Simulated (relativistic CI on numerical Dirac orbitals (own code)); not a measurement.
# Inner-shell lines of Fr⁷⁵⁺

Computed by Dirac-Coulomb-Breit CI, separate exchange-only KLI orbitals for each configuration, model QED (radiative potential, 1s self-energy scaled to tabulated hydrogen-like ionisation energies), valence Slater integrals scaled by 0.9 (own radial code, finite nucleus).

CI space (outside the closed core 1s2 2s2): 2p⁶3s², 2p⁵3s²3d, 2p⁵3s²4s, 2p⁵3s²4d, 2p⁵3s3p3d, 2p⁶3s3p, 2p⁵3s3p4s. Levels of other configurations are missing.

The table holds the strongest lines. The upper levels have an inner-shell vacancy. Auger decay, open to those above the ionisation limit, is not computed, and radiative decays to configurations outside the model are missing too. Absolute energies can be off by a few tenths of a per cent, and at this charge the scaling can make term splittings too narrow, so close lines can change order. LS names give the leading component, which can be well under half, for lower levels too. Brackets number the levels in order of energy.

| λ (Å) | Upper | Lower | A (s⁻¹) | gA (s⁻¹) |
| --- | --- | --- | --- | --- |
| 0.962176 | 2p⁵3s3p3d ³D3 [83] | 2p⁶3s3p ³P°2 [4] | 3.64e+15 | 2.55e+16 |
| 0.962113 | 2p⁵3s3p3d ³D2 [41] | 2p⁶3s3p ³P°1 [3] | 5.39e+15 | 2.70e+16 |
| 0.962109 | 2p⁵3s3p3d ³P1 [40] | 2p⁶3s3p ³P°0 [2] | 5.05e+15 | 1.51e+16 |
| 0.961886 | 2p⁵3s3p3d ³D1 [43] | 2p⁶3s3p ³P°1 [3] | 5.09e+15 | 1.53e+16 |
| 0.961759 | 2p⁵3s3p3d ¹D2 [93] | 2p⁶3s3p ¹P°1 [5] | 3.79e+15 | 1.90e+16 |
| 0.961451 | 2p⁵3s²3d ¹P°1 [27] | 2p⁶3s² ¹S0 [1] | 5.38e+15 | 1.61e+16 |
| 0.961242 | 2p⁵3s3p3d ¹P1 [94] | 2p⁶3s3p ¹P°1 [5] | 5.31e+15 | 1.59e+16 |
| 0.961093 | 2p⁵3s3p3d ¹S0 [96] | 2p⁶3s3p ¹P°1 [5] | 5.47e+15 | 5.47e+15 |
| 0.961027 | 2p⁵3s3p3d ³P2 [88] | 2p⁶3s3p ³P°2 [4] | 4.44e+15 | 2.22e+16 |
| 0.960909 | 2p⁵3s3p3d ³P1 [89] | 2p⁶3s3p ³P°2 [4] | 3.01e+15 | 9.04e+15 |
| 0.793161 | 2p⁵3s3p3d ³D2 [105] | 2p⁶3s3p ³P°1 [3] | 2.52e+15 | 1.26e+16 |
| 0.793014 | 2p⁵3s3p3d ³D1 [102] | 2p⁶3s3p ³P°0 [2] | 2.47e+15 | 7.40e+15 |
| 0.792332 | 2p⁵3s3p3d ³P2 [133] | 2p⁶3s3p ³P°2 [4] | 3.36e+15 | 1.68e+16 |
| 0.792174 | 2p⁵3s3p3d ³P1 [107] | 2p⁶3s3p ³P°1 [3] | 2.46e+15 | 7.39e+15 |
| 0.792133 | 2p⁵3s3p3d ⁵P1 [134] | 2p⁶3s3p ³P°2 [4] | 3.42e+15 | 1.03e+16 |
| 0.792104 | 2p⁵3s3p3d ³D1 [139] | 2p⁶3s3p ¹P°1 [5] | 3.24e+15 | 9.73e+15 |
| 0.791958 | 2p⁵3s3p3d ³F2 [140] | 2p⁶3s3p ¹P°1 [5] | 3.43e+15 | 1.72e+16 |
| 0.791935 | 2p⁵3s²3d ³D°1 [99] | 2p⁶3s² ¹S0 [1] | 3.43e+15 | 1.03e+16 |
| 0.791836 | 2p⁵3s3p3d ³D3 [135] | 2p⁶3s3p ³P°2 [4] | 3.39e+15 | 2.38e+16 |
| 0.735341 | 2p⁵3s²4d ¹P°1 [165] | 2p⁶3s² ¹S0 [1] | 1.95e+15 | 5.86e+15 |

Run time: the run behind this took 0.42 s on one thread (processor not recorded).
